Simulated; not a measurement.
A set of 12 reactions (ligand exchange), with CCSD(T)/CBS values in kJ/mol:

```csv
reaction,ΔE
`C[CH2][Mg][O]C` + NH₃ → `C[CH2][Mg][NH2]` + CH₃OH,67.9
`[AlH2][InH][Cl]` + `N=C=O` → `O=C=[N][InH][Cl]` + `[AlH3]`,-14.0
`F[Si](F)(F)[SiH3]` + `OC[TeH]` → `[SiH3]OC[TeH]` + `F[SiH](F)F`,-95.7
`CBOC` + H₂S → `COBS` + CH₄,-70.2
`[CH3][W]([OH])(=[S])=[S]` + NH₃ → `[NH2][W]([OH])(=[S])=[S]` + CH₄,-83.3
`B[SiH2]OBF` + `[F][Al]([F])[SH]` → `B[S][Al]([F])[F]` + `FBO[SiH3]`,-122.0
`C[S][Ge][Cl]` + HCl → `[Cl][Ge][Cl]` + CH₃SH,-16.8
`N[SiH2]C[SiH](N)Cl` + `[NH2][GeH2][NH2]` → `N[SiH2][NH][GeH2][NH2]` + `C[SiH](N)Cl`,-58.6
`B[AsH]N` + H₂S → `N[AsH]S` + BH₃,-5.4
`[F][AlH][SH]` + `N[SiH2]N` → `N[SiH2][NH][AlH][F]` + H₂S,10.9
`F[Si](F)(Cl)O[SiH3]` + HBr → `F[Si](F)(Cl)Br` + `O[SiH3]`,48.1
`NB(O)C=O` + H–F → `NB(O)F` + `C=O`,-124.5
```

Program: an electronic-structure code. Geometries: PBE0-D4/def2-TZVP. ΔE: electronic, gas phase. CCSD(T)/CBS adds triple-zeta CCSD(T) − MP2 to the extrapolated MP2 energy (def2 sets, frozen cores). This one scheme is used for every species. Functionals use def2-TZVPP. def2 core potentials past Kr. For As, Br, Ge, In, Mg, Te, W outer-core shells are correlated without core-valence functions, which leaves a few kJ/mol of doubt a bond. Scalar relativity is left out up to krypton. One conformer a species, not always the lowest. Close contacts that the SMILES don't draw, and that count in the energies: H···Al 1.92 Å in `B[S][Al]([F])[F]`.

Give the mean, mean absolute and largest difference (level minus CCSD(T)/CBS, kJ/mol) for: PBE-D4, PBE0-D4, ωB97X-V, B2PLYP, r2SCAN, PBE0, MP2/def2-TZVPP, CCSD/def2-TZVPP, CCSD(T)/def2-TZVPP, HF/def2-QZVPP, SCS-MP2/def2-QZVPP, HF/CBS(def2), MP2/CBS(def2), CCSD/CBS(def2). (Estimate.)

The program gave:
```
             level  mean  mean absolute  largest
            PBE-D4   4.4            9.1     29.1
           PBE0-D4   3.0            5.8     20.5
           ωB97X-V  -0.7            3.6     -8.9
            B2PLYP  -2.2            3.9     -9.2
            r2SCAN  -0.4            5.2     12.2
              PBE0   2.4            6.7     22.7
    MP2/def2-TZVPP  -3.5            4.0    -11.7
   CCSD/def2-TZVPP  -0.3            4.0      9.1
CCSD(T)/def2-TZVPP  -0.4            2.0      5.7
     HF/def2-QZVPP  -6.4           15.9    -32.7
SCS-MP2/def2-QZVPP  -4.0            4.6    -12.8
      HF/CBS(def2)  -6.4           16.0    -32.7
     MP2/CBS(def2)  -3.1            4.3    -10.7
    CCSD/CBS(def2)   0.1            2.4      6.7
```

The largest T1 diagnostic in the set is 0.022, for `[CH3][W]([OH])(=[S])=[S]` (customary mark 0.02).

CCSD(T)/CBS is a level of theory with its own doubt, and the functionals carry their triple-zeta basis error, so these figures describe this set and don't rank the functionals.

Wall-clock times of runs on species here (2 to 15 atoms): PBE-D4/def2-TZVPP single point (44 runs), 0.2 to 7.5 s each on 2 to 4 threads, plus one NVIDIA H100 GPU for 2 of the runs; wB97X-V/def2-TZVPP single point (44 runs), 0.4 to 11 s each on 2 to 4 threads, plus one NVIDIA H100 GPU for 2 of the runs; PBE0-D4/def2-TZVP relaxation (44 runs), 0.6 s to 3.1 min each on 2 to 4 threads, plus one NVIDIA H100 GPU for 3 of the runs; PBE0-D4/def2-TZVP vibrational analysis (40 runs), 1.2 s to 2.7 min each on 2 to 4 threads, plus one NVIDIA H100 GPU for one of the runs. They ran on various AMD EPYC, Arm Neoverse and Intel Xeon processors (where recorded). Some hosts and some GPUs were shared with other jobs. The program was a development build.
